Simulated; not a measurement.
Ce III, 56 electrons, occupied as [Xe] 4f2 (the NIST ground configuration).

Calculated with a radial shooting solver on a logarithmic mesh with Libxc functionals: scalar-relativistic Kohn-Sham, PBE, spin-polarised, spherical densities, finite nucleus; open shells are filled with parallel spins first (spin-orbit coupling, left out, can overturn this in heavy ions); Fermi nuclear charge, rms radius 4.8771 fm.

Energy parts (Ry):
| part | energy |
|---|---|
| total | -17718.9597 |
| kinetic | 18778.5172 |
| electron-nucleus | -42893.1002 |
| Hartree | 6814.1663 |
| exchange-correlation | -418.5430 |

Orbitals (lengths in bohr, moments of r in powers of bohr; r(90%) holds 90 % of the orbital's charge):
orbital,occ.,eigenvalue (Ry),r(90%),<r^4>,<r^2>,<1/r>
1s up,1,-2960.010,0.0443,1.776e-06,0.0008209,63.34
1s down,1,-2960.010,0.0443,1.776e-06,0.0008209,63.34
2s up,1,-474.3057,0.163,0.0002930,0.01306,14.60
2s down,1,-474.3057,0.163,0.0002930,0.01306,14.60
2p up,3,-424.8645,0.150,0.0002145,0.01041,13.83
2p down,3,-424.8646,0.150,0.0002144,0.01041,13.83
3s up,1,-102.4101,0.409,0.01191,0.08871,5.300
3s down,1,-102.3785,0.409,0.01190,0.08867,5.301
3p up,3,-86.68252,0.414,0.01245,0.08873,5.019
3p down,3,-86.65098,0.414,0.01243,0.08868,5.020
3d up,5,-64.33763,0.396,0.01034,0.07580,4.761
3d down,5,-64.31313,0.396,0.01032,0.07574,4.762
4s up,1,-21.08768,0.918,0.3085,0.4603,2.205
4s down,1,-20.99205,0.917,0.3080,0.4599,2.206
4p up,3,-15.96802,0.985,0.4070,0.5211,2.032
4p down,3,-15.87061,0.984,0.4064,0.5207,2.033
4d up,5,-8.60431,1.13,0.6968,0.6522,1.766
4d down,5,-8.50449,1.13,0.6973,0.6520,1.767
4f up,2,-0.98673,2.15,11.94,1.987,1.136
4f down,0,-0.89958,2.24,14.34,2.137,1.117
5s up,1,-3.70678,2.21,10.43,2.662,0.8572
5s down,1,-3.63528,2.23,10.68,2.691,0.8516
5p up,3,-2.46616,2.60,19.90,3.612,0.7287
5p down,3,-2.40924,2.63,20.55,3.667,0.7222
5d up,0,-0.99781,4.06,113.7,8.233,0.4800
5d down,0,-0.96644,4.10,118.2,8.406,0.4734
6s up,0,-0.96198,5.36,358.5,15.86,0.3366
6s down,0,-0.93820,5.37,360.8,15.90,0.3363

The highest occupied level is 4f up at -13.425 eV. The configuration is held as typed, so some empty levels lie below it. For comparison, the ionisation energy in NIST's Atomic Spectra Database is 20.197 eV (semi-empirical). In exact Kohn-Sham theory the highest level is minus the ionisation energy, but local and semilocal functionals leave it too shallow, through self-interaction and a potential that decays too fast; potentials with the right tail come closer. The electron density at the nucleus is 3.977e+05 e/bohr^3 (large components only). Spin moment in Bohr magnetons: 2. Summed over all electrons, <r^2> = 43.29 bohr^2, which gives a Langevin (diamagnetic) susceptibility term of -34.3 x 10^-6 cm^3/mol. The spin density at the nucleus is -0.061 e/bohr^3 (1s 0.005, 2s -0.078, 3s -2.207, 4s -0.590, 5s 2.810).

Cost: the run behind this took 0.34 s of wall time on one thread (processor not recorded).
